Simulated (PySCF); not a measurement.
strontium atom (Sr), singlet (core potentials on Sr).

PySCF was given this input:
```python
from pyscf import gto, scf, dft

mol = gto.Mole()
mol.atom = '''
    Sr    0.00000000    0.00000000    0.00000000
'''
mol.basis = 'def2-tzvp'
mol.ecp = {'Sr': 'def2-tzvp'}
mol.verbose = 4
mol.build()

mf = dft.RKS(mol)
mf.xc = 'r2scan'
mf.kernel()
```

Predict the HOMO energy from R2SCAN/def2-TZVP (PySCF).

-3.58 eV

Predict the dipole moment from R2SCAN/def2-TZVP.

0.00 D

What HOMO-LUMO gap does R2SCAN/def2-TZVP give?

2.40 eV

Give the number of basis functions at the level R2SCAN/def2-TZVP.

33

What is the computed total energy (R2SCAN/def2-TZVP)?

-30.6886 Eh
